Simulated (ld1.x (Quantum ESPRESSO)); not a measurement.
**ytterbium (Yb): RRKJ pseudisation with LDA (PZ), scalar-relativistic reference atom.**

The input file (ld1.x (Quantum ESPRESSO) 7.5):

```
&input
   title='Yb', zed=70., rel=1, dft='PZ', iswitch=3,
   config='[Xe] 4f13 5d1 6s2 6p0',
   nld=3, rlderiv=3.20, eminld=-6.0, emaxld=5.0, deld=0.02
 /
 &inputp
   pseudotype=2, tm=.false., lloc=-1, rcloc=1.45,
   nlcc=.false.,
   file_pseudopw='Yb.UPF', file_wfcaegen='ae.wfc', file_wfcncgen='nc.wfc', file_beta='beta', file_chi='chi'
 /
3
5S  1  0   2.00   0.00  1.35  1.35  0.0
5P  2  1   6.00   0.00  1.80  1.80  0.0
5D  3  2   1.00   0.00  2.95  2.95  0.0
 &test
   configts(1)='5s2 5p6 5d1 6s2 6p0'
 /
```

Command:

```bash
ld1.x < Yb.in > Yb.out
```

The program printed (shortened: banner, matrices, multipoles, cross overlaps and the repeated all-electron block are left out):

```
[... start of the log left out ...]

     s(1S/1S) =  1.000000  <r> =   0.0197  <r2> =    0.0005  r(max) =   0.0125
     s(2S/2S) =  1.000000  <r> =   0.0834  <r2> =    0.0082  r(max) =   0.0708
     s(2P/2P) =  1.000000  <r> =   0.0742  <r2> =    0.0067  r(max) =   0.0572
     s(3S/3S) =  1.000000  <r> =   0.2169  <r2> =    0.0538  r(max) =   0.1997
     s(3P/3P) =  1.000000  <r> =   0.2164  <r2> =    0.0543  r(max) =   0.1972
     s(4S/4S) =  1.000000  <r> =   0.4878  <r2> =    0.2687  r(max) =   0.4557
     s(4P/4P) =  1.000000  <r> =   0.5179  <r2> =    0.3053  r(max) =   0.4790
     s(3D/3D) =  1.000000  <r> =   0.1962  <r2> =    0.0451  r(max) =   0.1595
     s(5S/5S) =  1.000000  <r> =   1.1914  <r2> =    1.5998  r(max) =   1.0661
     s(5P/5P) =  1.000000  <r> =   1.4171  <r2> =    2.2908  r(max) =   1.2080
     s(4D/4D) =  1.000000  <r> =   0.5587  <r2> =    0.3626  r(max) =   0.4912
     s(4F/4F) =  1.000000  <r> =   0.7408  <r2> =    0.7313  r(max) =   0.4790
     s(5D/5D) =  1.000000  <r> =   2.8605  <r2> =   10.4025  r(max) =   1.8711
     s(6S/6S) =  1.000000  <r> =   3.6550  <r2> =   15.2439  r(max) =   3.0465
     s(6P/6P) =  1.000000  <r> =   5.3257  <r2> =   32.8816  r(max) =   4.3232

     ------------------------ End of All-electron run ------------------------

     --------------------- Generating NC pseudopotential ---------------------

      Generating local potential from pseudized AE potential:
      Matching radius rcloc =   1.4500

      Local pseudo, rcloc= 1.457 Estimated cut-off energy=    11.75 Ry

      Wfc   5S  rcut= 1.352  Estimated cut-off energy=       70.37 Ry
     l=   0 Node at 0.41748977
      This function has    1 nodes for 0 < r <    1.352

 %%%%%%%%%%%%%%%%%%%%%%%%%%%%%%%%%%%%%%%%%%%%%%%%%%%%%%%%%%%%%%%%%%%%%%%%%%%%%%
     Error in routine compute_phi (1):
     phi has nodes before r_c
 %%%%%%%%%%%%%%%%%%%%%%%%%%%%%%%%%%%%%%%%%%%%%%%%%%%%%%%%%%%%%%%%%%%%%%%%%%%%%%

     stopping ...
```

The run stopped because the RRKJ expansion in Bessel functions gave a pseudo-wave with a node inside its radius.

The run took about 0.17 s on one core of a shared server CPU.
